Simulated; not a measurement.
Reactions of `BC([SiH3])[SiH2]F`.

Isolated molecules relaxed with PBE0-D4/def2-TZVP; ΔE leaves out vibrations. CCSD(T)/CBS is the MP2 limit (def2-TZVPP, def2-QZVPP) plus CCSD(T) − MP2 in def2-TZVPP, frozen cores. This one scheme is used for every species. For Ge outer-core shells are correlated without core-valence functions, which leaves a few kJ/mol of doubt a bond. Scalar relativity is left out up to krypton. One conformer a species, not always the lowest.

```json
{"reaction": "`BC([SiH3])[SiH2]F` + `[NH2][Al]([NH2])[F]` → `[NH2][Al]([F])[NH][SiH3]` + `BC[SiH2]F`", "CCSD/CBS(def2) (kJ/mol)": "-41", "CCSD(T)/CBS(def2) (kJ/mol)": "-39"}
{"reaction": "`BC([SiH3])[SiH2]F` + `[OH][GeH3]` → `F[SiH2][O][GeH3]` + `BC[SiH3]`", "CCSD/CBS(def2) (kJ/mol)": "-112", "CCSD(T)/CBS(def2) (kJ/mol)": "-108"}
{"reaction": "`BC([SiH3])[SiH2]F` + `CC(N)F` → `BCC(N)F` + `F[SiH2]C[SiH3]`", "CCSD/CBS(def2) (kJ/mol)": "30", "CCSD(T)/CBS(def2) (kJ/mol)": "32"}
{"reaction": "`BC([SiH3])[SiH2]F` + `O[SiH2][GeH2][F]` → `BO[SiH2][GeH2][F]` + `F[SiH2]C[SiH3]`", "CCSD/CBS(def2) (kJ/mol)": "-106", "CCSD(T)/CBS(def2) (kJ/mol)": "-102"}
{"reaction": "`BC([SiH3])[SiH2]F` + `C[SiH](O)F` → `BO[SiH](C)F` + `F[SiH2]C[SiH3]`", "CCSD/CBS(def2) (kJ/mol)": "-107", "CCSD(T)/CBS(def2) (kJ/mol)": "-104"}
{"reaction": "`BC([SiH3])[SiH2]F` + `CN[SiH2]Cl` → `CN([SiH2]F)[SiH2]Cl` + `BC[SiH3]`", "CCSD/CBS(def2) (kJ/mol)": "-51", "CCSD(T)/CBS(def2) (kJ/mol)": "-51"}
{"reaction": "`BC([SiH3])[SiH2]F` + `OC(O)=S` → `OC(=S)O[SiH3]` + `BC[SiH2]F`", "CCSD/CBS(def2) (kJ/mol)": "-80", "CCSD(T)/CBS(def2) (kJ/mol)": "-78"}
{"reaction": "`BC([SiH3])[SiH2]F` + `C=CS` → `BSC=C` + `F[SiH2]C[SiH3]`", "CCSD/CBS(def2) (kJ/mol)": "-76", "CCSD(T)/CBS(def2) (kJ/mol)": "-77"}
{"reaction": "`BC([SiH3])[SiH2]F` + `BCl` → `BC([SiH3])BCl` + `F[SiH3]`", "CCSD/CBS(def2) (kJ/mol)": "-13", "CCSD(T)/CBS(def2) (kJ/mol)": "-15"}
{"reaction": "`BC([SiH3])[SiH2]F` + `OBCF` → `OB([SiH3])CF` + `BC[SiH2]F`", "CCSD/CBS(def2) (kJ/mol)": "36", "CCSD(T)/CBS(def2) (kJ/mol)": "37"}
```

Largest T1 diagnostic: 0.016, for `OC(O)=S`.

Wall times of runs on species here (4 to 13 atoms): PBE0-D4/def2-TZVPP single point (25 runs), 0.4 to 7 s each on 2 to 4 threads, plus one NVIDIA H100 GPU for one of the runs; PBE0-D4/def2-TZVP vibrational analysis (15 runs), 3.1 s to 2.9 min each on 2 to 4 threads. They ran on various AMD EPYC, Arm Neoverse and Intel Xeon processors (where recorded). Some hosts and some GPUs were shared, so the times are rough. The program was a development build.
